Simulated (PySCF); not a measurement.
B(H)(F)2(HOMe) (CH5BF2O), SMILES CO.FBF (of its parts, which are bonded in the computed structure), neutral, multiplicity 1.

Coordinates come from a B3LYP-D3(BJ)/def2-SVP optimisation.

Two levels are set side by side: TDA-PBE/def2-SVPD (PySCF) and TDA-CAM-B3LYP/def2-SVPD (PySCF). Vertical, same geometry. The lowest singlet is HOMO→LUMO 99 % with PBE and HOMO→LUMO 78 %, HOMO−1→LUMO 15 % with the other functional; states are paired by order. Differences are taken from unrounded values.

```
quantity                              TDA-CAM-B3LYP
------------------------------------  -------------
lowest singlet excitation (eV)                 8.09
lowest triplet excitation (TDA) (eV)           7.75
```

### Question
What does TDA-PBE give, and how far is it from TDA-CAM-B3LYP? (Estimate from the structure and the level; the computed values follow.)

### Answer

```
quantity                              TDA-PBE  TDA-PBE minus TDA-CAM-B3LYP
------------------------------------  -------  ---------------------------
lowest singlet excitation (eV)           6.58                        -1.51
lowest triplet excitation (TDA) (eV)     6.38                        -1.37
```

Functionals without exact exchange tend to place singlet excitations lower, as here. Differences between two approximate levels are no errors against the true value.

Rough cost on one machine, each run with all the roots and properties that it gave: TDA-CAM-B3LYP against TDA-PBE about 4 times.
